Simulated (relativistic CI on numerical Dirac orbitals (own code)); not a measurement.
**Slater and spin-orbit integrals, Fl LXXXVII**

Computed by Dirac-Coulomb-Breit CI, orbitals from a KLI potential per configuration, QED by a radiative potential, unscaled Slater integrals (own radial code, finite nucleus).

Slater integrals F^k, G^k are unscaled and averaged over j, outside the closed core [Ne] 3s2; ζ comes from projecting the Hamiltonian with its Breit term on Σ l·s of the shell.

- 3p⁶3d⁹4s: ζ(3d) = 1.6606e+06, G^2(3d,4s) = 129920 cm⁻¹; <r>(3d) = 0.1018, <r^2>(3d) = 0.01204, <r>(4s) = 0.2009, <r^2>(4s) = 0.04582 (bohr units).
- 3p⁶3d⁹4p: ζ(3d) = 1.6613e+06, F^2(3d,4p) = 355640, G^1(3d,4p) = 115610, G^3(3d,4p) = 117520, ζ(4p) = 5.9512e+06 cm⁻¹; <r>(3d) = 0.1018, <r^2>(3d) = 0.01204, <r>(4p) = 0.2154, <r^2>(4p) = 0.05319 (bohr units).
- 3p⁶3d⁹4d: ζ(3d) = 1.6611e+06, F^2(3d,4d) = 369430, F^4(3d,4d) = 191610, G^0(3d,4d) = 113710, G^2(3d,4d) = 148710, G^4(3d,4d) = 118600, ζ(4d) = 630040 cm⁻¹; <r>(3d) = 0.1018, <r^2>(3d) = 0.01204, <r>(4d) = 0.2162, <r^2>(4d) = 0.05372 (bohr units).

Averages of the first 10 configurations, taken without configuration mixing, which lowers the lowest level and can move excited configurations by several eV; other configurations of the list can lie among them:

```csv
Configuration,Parity,States,Average energy above the lowest level (eV)
3p⁶3d¹⁰,even,1,1.0
3p⁶3d⁹4s,even,20,4257.4
3p⁶3d⁹4p,odd,60,5203.4
3p⁶3d⁹4d,even,100,5975.8
3p⁵3d¹⁰4s,odd,12,6283.2
3p⁶3d⁸4s²,even,45,8571.3
3p⁶3d⁹4f,odd,140,6375.0
3p⁶3d⁸4s4p,odd,540,9507.5
3p⁵3d¹⁰4p,even,36,7229.8
3p⁶3d⁸4s4d,even,900,10286.1
```

The run behind this took 1.2 s on one thread (processor not recorded).
